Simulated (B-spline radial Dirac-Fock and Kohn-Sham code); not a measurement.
## The M5 (3d5/2) hole of rutherfordium ions: width and yield against charge

Method: independent-particle rates on relativistic LDA orbitals of the hole state (multipoles up to L = 3, Coulomb Auger matrix elements, transition energies from Dirac-Fock). Computed with a radial B-spline solver. Tabulated ground configurations, configuration averages; single configurations, so decays that open only by mixing (as 1s 2s² with 1s 2p² in Be-like ions) are missing and such tiny yields are far too low.

```
 ion      configuration  radiative (eV)  non-radiative (eV)   yield
  Rf  [Rn] 5f14 6d2 7s2           0.376                4.83  0.0722
 Rf⁺  [Rn] 5f14 6d1 7s2           0.376                4.83  0.0722
Rf²⁺      [Rn] 5f14 7s2           0.376                4.83  0.0722
Rf³⁺      [Rn] 5f14 7s1           0.376                4.83  0.0722
Rf⁴⁺          [Rn] 5f14           0.376                4.83  0.0722
```
